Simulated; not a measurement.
Calculated with an electronic-structure code (gas phase, PBE0-D4/def2-TZVP geometries, no zero-point term in ΔE). CCSD(T)/CBS adds triple-zeta CCSD(T) − MP2 to the extrapolated MP2 energy (def2 sets, frozen cores). DFT in def2-TZVPP. B3LYP here is the variant with VWN-RPA as its local correlation; programs differ in this. def2 core potentials past Kr. For Se, Sn outer-core shells are correlated without core-valence functions, which leaves a few kJ/mol of doubt a bond. Scalar relativity is left out up to krypton. One conformer a species, not always the lowest.

`[OH][SnH2][CH2][SiH3]` + `B[SeH]` → `[BH2][SnH2][OH]` + `[SiH3]C[SeH]`  (redistribution)

`[OH][SnH2][CH2][SiH3]`:

Cartesian coordinates in Å:
```
O -2.406 -0.666 0.115
Sn -1.252 0.874 0.538
C 0.741 0.116 0.764
Si 1.433 -0.595 -0.814
H -2.172 -1.097 -0.710
H -1.913 1.464 1.992
H -1.345 2.004 -0.747
H 0.694 -0.650 1.543
H 1.379 0.926 1.128
H 1.601 0.485 -1.824
H 0.491 -1.602 -1.377
H 2.750 -1.258 -0.608
```

`B[SeH]`:

```xyz
5

B     0.188   -0.521   -0.317
Se   -0.986    0.929    0.036
H     1.170   -0.686    0.333
H    -0.127   -1.234   -1.217
H    -0.246    1.512    1.164
```

`[BH2][SnH2][OH]`:

Z-matrix (Å, degrees):
```
Sn
O 1 1.979
B 1 2.246 2 110.8
H 1 1.705 2 101.6 3 -123.1
H 1 1.718 2 107.1 3 122.3
H 2 0.959 1 112.8 3 -47.1
H 3 1.194 1 120.6 2 -169.4
H 3 1.194 1 120.8 2 11.5
```

`[SiH3]C[SeH]`:

```xyz
9

Si   -0.655   -0.868   -0.039
C     0.131    0.724    0.561
Se    1.113    1.616   -0.878
H    -1.633   -0.573   -1.115
H    -1.351   -1.561    1.082
H     0.404   -1.767   -0.568
H    -0.643    1.437    0.853
H     0.790    0.575    1.416
H     1.844    0.417   -1.312
```

```json
{"level": "PBE-D4", "ΔE (kcal/mol)": "36.1", "difference from CCSD(T)/CBS": "-0.7"}
{"level": "r2SCAN-D4", "ΔE (kcal/mol)": "37.2", "difference from CCSD(T)/CBS": "0.4"}
{"level": "PBE0-D4", "ΔE (kcal/mol)": "35.9", "difference from CCSD(T)/CBS": "-0.9"}
{"level": "B3LYP-D4", "ΔE (kcal/mol)": "35.2", "difference from CCSD(T)/CBS": "-1.6"}
{"level": "ωB97X-V", "ΔE (kcal/mol)": "34.9", "difference from CCSD(T)/CBS": "-1.9"}
{"level": "ωB97M-V", "ΔE (kcal/mol)": "35.6", "difference from CCSD(T)/CBS": "-1.2"}
{"level": "B2PLYP", "ΔE (kcal/mol)": "35.8", "difference from CCSD(T)/CBS": "-1.0"}
{"level": "PBE", "ΔE (kcal/mol)": "35.8", "difference from CCSD(T)/CBS": "-1.0"}
{"level": "r2SCAN", "ΔE (kcal/mol)": "37.1", "difference from CCSD(T)/CBS": "0.3"}
{"level": "PBE0", "ΔE (kcal/mol)": "35.6", "difference from CCSD(T)/CBS": "-1.2"}
{"level": "B3LYP", "ΔE (kcal/mol)": "34.7", "difference from CCSD(T)/CBS": "-2.1"}
{"level": "HF/def2-TZVPP", "ΔE (kcal/mol)": "32.8", "difference from CCSD(T)/CBS": "-4.0"}
{"level": "MP2/def2-TZVPP", "ΔE (kcal/mol)": "37.7", "difference from CCSD(T)/CBS": "0.9"}
{"level": "SCS-MP2/def2-TZVPP", "ΔE (kcal/mol)": "35.9", "difference from CCSD(T)/CBS": "-0.9"}
{"level": "CCSD/def2-TZVPP", "ΔE (kcal/mol)": "35.4", "difference from CCSD(T)/CBS": "-1.4"}
{"level": "CCSD(T)/def2-TZVPP", "ΔE (kcal/mol)": "36.3", "difference from CCSD(T)/CBS": "-0.5"}
{"level": "HF/def2-QZVPP", "ΔE (kcal/mol)": "32.8", "difference from CCSD(T)/CBS": "-4.0"}
{"level": "MP2/def2-QZVPP", "ΔE (kcal/mol)": "37.9", "difference from CCSD(T)/CBS": "1.1"}
{"level": "SCS-MP2/def2-QZVPP", "ΔE (kcal/mol)": "36.1", "difference from CCSD(T)/CBS": "-0.7"}
{"level": "HF/CBS(def2)", "ΔE (kcal/mol)": "32.8", "difference from CCSD(T)/CBS": "-4.0"}
{"level": "MP2/CBS(def2)", "ΔE (kcal/mol)": "38.1", "difference from CCSD(T)/CBS": "1.3"}
{"level": "CCSD/CBS(def2)", "ΔE (kcal/mol)": "35.9", "difference from CCSD(T)/CBS": "-0.9"}
{"level": "CCSD(T)/CBS", "ΔE (kcal/mol)": "36.8", "difference from CCSD(T)/CBS": "0"}
```

Largest T1 diagnostic among the species: 0.014.

In def2-TZVPP, CCSD(T) changes the Hartree–Fock value by +3.5 kcal/mol (the triples alone add +0.9 kcal/mol) and MP2 changes it by +4.8 kcal/mol.

CCSD(T)/CBS has its own doubt, a few kJ/mol and more with outer-core shells, so smaller differences from it don't rank the levels.

Wall times of runs on species here (5 to 12 atoms): PBE-D4/def2-TZVPP single point (4 runs), 1.3 to 3.3 s each on 2 to 4 threads; B3LYP-D4/def2-TZVPP single point (4 runs), 1.6 to 6 s each on 2 to 4 threads; B97M-V/def2-TZVPP single point (3 runs), 4.7 to 14 s each on 2 threads; MP2/def2-QZVPP single point (3 runs), 12 to 29 s each on 2 to 4 threads; PBE0-D4/def2-TZVP vibrational analysis (3 runs), 31 s to 2.4 min each on 2 threads; CCSD(T)/def2-QZVPP single point, 3.2 min on 2 threads. They ran on Arm Neoverse V1 or Arm Neoverse V2 (where recorded). Some hosts were shared with other jobs. The program was a development build.
